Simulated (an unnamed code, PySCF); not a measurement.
System: SeCl (charge +1, singlet). 
Coordinates optimised at B3LYP-D3(BJ)/def2-TZVP (unnamed code):
SMILES: Cl[Se+]
```xyz
2

Se     0.0000     0.0000    -0.6808
Cl     0.0000     0.0000     1.3615
```
Charge +1, spin multiplicity 1.

Quantity: vertical triplet-singlet gap (E(triplet) - E(singlet); each state is the SCF solution reached for its spin; for the singlet the Hartree-Fock reference is unstable and T1 is 0.028), in eV. Conventions: valence correlation only, UHF/UKS for unpaired electrons, spin-orbit terms neglected. Frozen are the shells of the preceding noble gas and the d and f shells that filled before the atom's block. No relativistic terms. Basis-set limits of correlation are two-point, X^-3; Hartree-Fock from the larger set.

```tsv
level	program	vertical triplet-singlet gap (eV)
r2SCAN/def2-TZVPD	unnamed code	-1.41
PBE0/def2-TZVPD	unnamed code	-1.31
M06-2X/def2-TZVPD	PySCF	-1.30
RI-MP2/def2-QZVPPD	unnamed code	-1.18
SCS-MP2/def2-TZVPPD	unnamed code	-1.10
CCSD/def2-SVPD	unnamed code	-1.27
CCSD(T)/CBS(def2-TZVPPD,def2-QZVPPD)	unnamed code	-1.04
```
